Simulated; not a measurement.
**Ligand exchange: HBr + C3H7I → IBr + C3H8**

Species: HBr (hydrogen bromide), singlet; C3H7I (2-iodopropane) `CC(C)I`, singlet; IBr (iodine monobromide), singlet; C3H8 `CCC`, singlet. The partners trade H for I: Br–H and C–I bonds give way to Br–I and C–H.

Shapes, held fixed at every level: PBE0-D4/def2-TZVP. Programs: an electronic-structure code. The zero-point and thermal change to 298 K, harmonic and unscaled (PBE0-D4/def2-TZVP), is +9.7 kJ/mol.

Estimate the reaction enthalpy at 298 K.

From tabulated heats of formation (Active Thermochemical Tables, CRC Handbook of Chemistry and Physics), ΔH(298 K) = +12.5 kJ/mol. Nearest: B2PLYP/def2-TZVPP (+1.2); farthest: CCSD(T)/def2-TZVPP (+17.2). 7 of 8 levels lie within 10 kJ/mol. The heats of C3H7I come from older tables and can be uncertain by 10 kJ/mol or more. For atoms past krypton def2 sets carry core potentials with scalar relativity. Relativity is left out for Br unless named. Correlated rows may include outer-core shells of Br, I, which these sets cover unevenly.

| level | kind | ΔH (kJ/mol) | computed − measured |
| --- | --- | --- | --- |
| HF/def2-SVP | Hartree–Fock | +9.3 | -3.2 |
| HF/def2-TZVPP | Hartree–Fock | +3.2 | -9.3 |
| SPW92/def2-TZVPP | LDA | +22.5 | +9.9 |
| B3LYP-D4/def2-TZVPP | global hybrid | +7.4 | -5.2 |
| BHLYP-D4/def2-TZVPP | global hybrid | +8.5 | -4.0 |
| wB97M-V/def2-TZVPP | range-separated hybrid | +14.5 | +2.0 |
| B2PLYP/def2-TZVPP | double hybrid | +13.8 | +1.2 |
| CCSD(T)/def2-TZVPP | coupled cluster or CI | +29.8 | +17.2 |

Time and hardware: 25 timed runs behind this (inputs of 2 to 11 atoms) took 0.34 s to 2.6 min of wall time each (median 3.5 s), on 2 to 4 threads of AMD EPYC 7R13 or Arm Neoverse V2 (where recorded). Of these: CCSD(T)/def2-SVP single point (3 runs), 0.45 to 5.5 s each; CCSD(T)/def2-TZVPP single point (3 runs), 0.89 s to 2.6 min each. Each time covers all that its run computed. Some hosts were shared, so the times are rough. The program was a development build.
